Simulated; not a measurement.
Relaxations of different proposals for one formula. BH2(CH3). Multiplicity 1 throughout.

The numbers are results of frozen-core MP2/def2-TZVP, restricted, not measurements.

```json
[
 {"": "A", "start": "trigonal planar", "first stationary point": "minimum", "final structure": "same bonds, trigonal planar", "point group": "Cs", "ΔE (kcal/mol)": "0.0"},
 {"": "B", "start": "pyramidal, angles summing to 284°", "first stationary point": "minimum", "final structure": "same bonds, trigonal planar", "point group": "Cs", "ΔE (kcal/mol)": "0.0"},
 {"": "C", "start": "T-shaped, trans H/H", "first stationary point": "first-order saddle (Cs; trigonal planar; against the end: another conformation, H–B–C–H torsions 0/57/123/180° against 27/88/157°)", "final structure": "same bonds, trigonal planar", "point group": "Cs", "ΔE (kcal/mol)": "0.0"},
 {"": "D", "start": "T-shaped, trans C/H", "first stationary point": "first-order saddle (Cs; trigonal planar; against the end: another conformation, H–B–C–H torsions 0/57/123/180° against 27/88/157°)", "final structure": "same bonds, trigonal planar", "point group": "Cs", "ΔE (kcal/mol)": "0.0"}
]
```

A symmetric start tends to keep its symmetry and may stop on a saddle point; such points were followed down their imaginary modes. ΔE is the electronic energy of the final structure above the lowest one found. Bonds are judged by distance (1.2 times the sum of covalent radii, 1.32 for bridging hydrogen, 1.5 where pieces are held stiffly; atoms across a flat four-ring of two O, N, S or halogen bridges, and doubly bridged s-block atoms, are not joined). An optimiser finds the nearest stationary point, so a lower structure may exist.
